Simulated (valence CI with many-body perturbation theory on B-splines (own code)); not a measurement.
Values are calculated unless marked as measured or tabulated.
Level structure of Bk46+

Level of theory: valence CI with perturbative core correlation (CI+MBPT): five valence electrons over a frozen Dirac-Fock core [Kr] 4d10, a basis of 7 s, 7 p, 7 d, 7 f, 4 g, 2 h functions for each j, with the one-electron correlation potential Σ1, the two-electron term Σ2, the three-electron term Σ3, Breit, model QED; selected CI, second order for the rest, scaled by the run's own slope (own B-spline code, finite nucleus).

The last digits are not significant, and no measured levels were compared; by estimate large intervals hold to a few tenths of a per cent, small ones and those within an open d or f shell to about a per cent. Among the levels kept, up to 920 cm⁻¹ of a level comes from second order outside the variational space, and about a tenth of that is noise between levels of different J, which matters for small intervals. Only levels of the ground parity were solved; by the run's estimate the other parity begins above the list, which can be wrong where configurations are misplaced.

Levels 46 to 90 of 194, with energies above the lowest level, (4f5/2^5) J=5/2. "Leading %" is the weight of the configuration and term that name the level; weights of strongly mixed levels are sums over their largest components and can fall short. In the jj column 3d3/2^4 stands for four electrons in 3d with j = 3/2.

```csv
No.,Configuration,Term,J,E (eV),Leading %,Leading jj,Second component
46,4f5,4F°,9/2,47.734,25,4f5/2^3 4f7/2^2 (84 %),22 % 4f5 2G°
47,4f5,2H°,11/2,47.776,32,4f5/2^3 4f7/2^2 (89 %),24 % 4f5 4H°
48,4f5,2D°,5/2,48.163,35,4f5/2^3 4f7/2^2 (94 %),30 % 4f5 4F°
49,4f5,4G°,7/2,48.286,30,4f5/2^3 4f7/2^2 (83 %),22 % 4f5 2F°
50,4f5,2I°,13/2,48.728,31,4f5/2^3 4f7/2^2 (92 %),22 % 4f5 4H°
51,4f5,4D°,3/2,51.443,35,4f5/2^3 4f7/2^2 (75 %),21 % 4f5 4F°
52,4f5,4P°,1/2,51.469,53,4f5/2^3 4f7/2^2 (94 %),33 % 4f5 4D°
53,4f5,6H°,13/2,51.965,31,4f5/2^2 4f7/2^3 (50 %),14 % 4f5 2I°
54,4f5,4G°,9/2,52.102,22,4f5/2^3 4f7/2^2 (77 %),20 % 4f5 2H°
55,4f5,4I°,11/2,52.625,28,4f5/2^2 4f7/2^3 (71 %),20 % 4f5 6H°
56,4f5,6P°,7/2,52.749,34,4f5/2^3 4f7/2^2 (65 %),20 % 4f5 2G°
57,4f5,6H°,15/2,52.923,37,4f5/2^2 4f7/2^3 (87 %),22 % 4f5 4M°
58,4f5,4K°,17/2,54.357,52,4f5/2^3 4f7/2^2 (50 %),19 % 4f5 2L°
59,4f5,4G°,5/2,55.297,36,4f5/2^2 4f7/2^3 (90 %),33 % 4f5 4F°
60,4f5,2K°,13/2,55.593,22,4f5/2^3 4f7/2^2 (55 %),19 % 4f5 4I°
61,4f5,4H°,7/2,55.630,32,4f5/2^2 4f7/2^3 (84 %),22 % 4f5 6F°
62,4f5,4H°,11/2,55.798,20,4f5/2^3 4f7/2^2 (59 %),18 % 4f5 2H°
63,4f5,2G°,9/2,55.942,31,4f5/2^3 4f7/2^2 (50 %),18 % 4f5 4H°
64,4f5,4M°,19/2,56.843,59,4f5/2^2 4f7/2^3 (97 %),26 % 4f5 2M°
65,4f5,4K°,15/2,56.857,44,4f5/2^2 4f7/2^3 (71 %),18 % 4f5 2K°
66,4f5,4G°,9/2,57.082,25,4f5/2^2 4f7/2^3 (57 %),20 % 4f5 2H°
67,4f5,4K°,17/2,57.310,34,4f5/2^2 4f7/2^3 (62 %),18 % 4f5 4M°
68,4f5,4D°,3/2,57.831,33,4f5/2^2 4f7/2^3 (75 %),16 % 4f5 6F°
69,4f5,4I°,9/2,58.197,28,4f5/2^2 4f7/2^3 (81 %),25 % 4f5 4G°
70,4f5,4D°,7/2,58.357,31,4f5/2^2 4f7/2^3 (50 %),23 % 4f5 4F°
71,4f5,4M°,21/2,58.438,52,4f5/2^2 4f7/2^3 (95 %),48 % 4f5 2O°
72,4f5,4P°,1/2,58.523,65,4f5/2^2 4f7/2^3 (91 %),22 % 4f5 4D°
73,4f5,4D°,5/2,58.560,29,4f5/2^3 4f7/2^2 (57 %),16 % 4f5 4G°
74,4f5,4L°,19/2,58.657,52,4f5/2^2 4f7/2^3 (98 %),36 % 4f5 2N°
75,4f5,4H°,11/2,59.333,29,4f5/2^2 4f7/2^3 (50 %),26 % 4f5 2H°
76,4f5,4F°,5/2,59.396,25,4f5/2^3 4f7/2^2 (50 %),20 % 4f5 4D°
77,4f5,4K°,15/2,59.511,39,4f5/2^2 4f7/2^3 (49 %),18 % 4f5 4I°
78,4f5,2I°,13/2,59.667,33,4f5/2^3 4f7/2^2 (79 %),24 % 4f5 4H°
79,4f5,4H°,9/2,60.170,25,4f5/2^3 4f7/2^2 (86 %),24 % 4f5 4F°
80,4f5,2M°,17/2,60.335,41,4f5/2^2 4f7/2^3 (91 %),39 % 4f5 2L°
81,4f5,4G°,11/2,60.385,30,4f5/2^3 4f7/2^2 (49 %),17 % 4f5 2I°
82,4f5,2K°,13/2,60.512,39,4f5/2^2 4f7/2^3 (89 %),37 % 4f5 4H°
83,4f5,4D°,3/2,60.886,21,4f5/2^3 4f7/2^2 (50 %),19 % 4f5 4F°
84,4f5,2H°,11/2,61.161,22,4f5/2^2 4f7/2^3 (75 %),20 % 4f5 2I°
85,4f5,4G°,5/2,61.228,24,4f5/2^2 4f7/2^3 (75 %),17 % 4f5 4D°
86,4f5,4F°,7/2,61.316,35,4f5/2^2 4f7/2^3 (82 %),32 % 4f5 4H°
87,4f5,2H°,11/2,62.221,38,4f5/2^2 4f7/2^3 (89 %),20 % 4f5 4I°
88,4f5,2O°,23/2,62.569,100,4f5/2^2 4f7/2^3 (100 %),
89,4f5,2G°,7/2,62.591,36,4f5/2^2 4f7/2^3 (62 %),26 % 4f5 4D°
90,4f5,2L°,15/2,62.842,40,4f5/2^2 4f7/2^3 (92 %),34 % 4f5 4I°
```

Where two levels of one J and parity lie close, their mixing, g and order are uncertain.

Timing: the run behind this needed 5 min on one thread of Intel Xeon at 2.3 GHz. The host was shared with other jobs.
